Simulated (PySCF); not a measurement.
CH3ClSe. Atoms are numbered in the order given.

```xyz
6

Se     0.5049    -0.4198     0.0000
Cl    -0.3291     1.6092     0.0000
C     -1.1909    -1.3896     0.0000
H     -0.9179    -2.4458     0.0000
H     -1.7540    -1.1504    -0.8975
H     -1.7540    -1.1504     0.8975
```

Coordinates come from a B3LYP-D3(BJ)/def2-TZVP optimisation.

Method: CAM-B3LYP/def2-TZVPD (PySCF).

Mulliken values depend strongly on the basis, most of all with diffuse functions as here. Atomic charges (e):

```tsv
atom	Mulliken	IAO	meta-Löwdin
Se1	0.20	0.28	0.25
Cl2	-0.26	-0.25	-0.24
C3	-0.80	-0.53	-0.42
H4	0.27	0.17	0.14
H5	0.29	0.17	0.14
H6	0.29	0.17	0.14
```
